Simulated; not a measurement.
Reaction (ligand exchange at the Si–F bond): `C[Si](C)(F)F` + NH₃ → `C[Si](C)(N)F` + H–F

Calculated with an electronic-structure code (gas phase, PBE0-D4/def2-TZVP geometries, no zero-point term in ΔE). CCSD(T)/CBS adds triple-zeta CCSD(T) − MP2 to the extrapolated MP2 energy (def2 sets, frozen cores). This one scheme is used for every species. DFT in def2-TZVPP. HSE06 is defined as in plane-wave codes. Each species was taken in one conformer, which may not be the lowest.

| species | HSE06 energy (Eh) |
| --- | --- |
| `C[Si](C)(F)F` | -568.87430 |
| NH₃ | -56.51254 |
| `C[Si](C)(N)F` | -524.96213 |
| H–F | -100.38998 |

(1) Work out ΔE.

Largest T1 diagnostic among the species: 0.011.

## Answers

(1) ΔE = (-524.96213) + (-100.38998) − (-568.87430) − (-56.51254) = 0.03473 Eh = +0.95 eV. CCSD(T)/CBS gives +0.93 eV.

The D4 term adds −0.07 eV with B3LYP and −0.04 eV with PBE0; it sums over pairs of atoms, weighted by their polarisabilities, and B3LYP, whose exchange is more repulsive, gets the larger term. In def2-TZVPP, CCSD(T) changes the Hartree–Fock value by −0.15 eV (the triples alone add −0.02 eV) and MP2 changes it by −0.18 eV. Leaving LDA and LC-ωPBE aside and taking each functional with its dispersion term where it has one, the values, not all of them listed here, spread over 0.19 eV, from revPBE-D4 to B97M-V. LDA lies −0.07 eV from PBE without D4.

B3LYP here is the variant with VWN-RPA as its local correlation; programs differ in this.

Wall-clock times of runs on species here (2 to 13 atoms): revPBE-D4/def2-TZVPP single point (4 runs), 0.15 to 1.9 s each; CCSD(T)/def2-TZVPP single point (4 runs), 0.25 s to 2.7 min each. They ran on 2 to 4 threads of various AMD EPYC, Arm Neoverse and Intel Xeon processors (where recorded). Some hosts were shared with other jobs. The program was a development build.
